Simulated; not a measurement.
Neutral curium, configuration [Rn] 5f(up 5.5, down 1.5) 6d(up 0.5, down 0.5) 7s2 (fractional occupations, a model configuration). Method: scalar-relativistic Kohn-Sham, BLYP, spin-polarised, spherical densities, finite nucleus; Fermi nuclear charge, rms radius 5.8153 fm; computed with a radial shooting solver on a logarithmic mesh with Libxc functionals.

Normalised radial functions P(r) = r R(r), r in bohr:

r            5f up    6d up
0.0009955   0.0000   0.0000
0.001371    0.0000   0.0000
0.001888    0.0000   0.0000
0.0026      0.0000   0.0001
0.003581    0.0000   0.0002
0.004931    0.0000   0.0005
0.006791    0.0000   0.0012
0.009352    0.0001   0.0027
0.01288     0.0004   0.0059
0.01774     0.0013   0.0125
0.02442     0.0039   0.0253
0.03363     0.0110   0.0472
0.04632     0.0293   0.0790
0.06379     0.0716   0.1118
0.08855     0.1585   0.1193
0.1219      0.2944   0.0639
0.1679      0.4439  -0.0581
0.2313      0.4947  -0.1633
0.3185      0.3053  -0.1166
0.4386     -0.1484   0.0942
0.604      -0.6697   0.2598
0.8318     -0.9599   0.1541
1.145      -0.9039  -0.1772
1.577      -0.6385  -0.4863
2.172      -0.3560  -0.6038
2.992      -0.1600  -0.5401
4.12       -0.0571  -0.3859
5.673      -0.0152  -0.2209
7.813      -0.0027  -0.0964
10.76      -0.0003  -0.0297

5f up: eigenvalue -7.525 eV, 1 radial node at r = 0.400 bohr, <r> = 1.22 bohr, 90 % of the charge inside 1.95 bohr. 6d up: eigenvalue -2.082 eV, 3 radial nodes at r = 0.146, 0.386, 0.978 bohr, <r> = 3.13 bohr, 90 % of the charge inside 5.07 bohr.

Timing: the calculation behind this took 0.42 s (wall time) on one thread (processor not recorded).
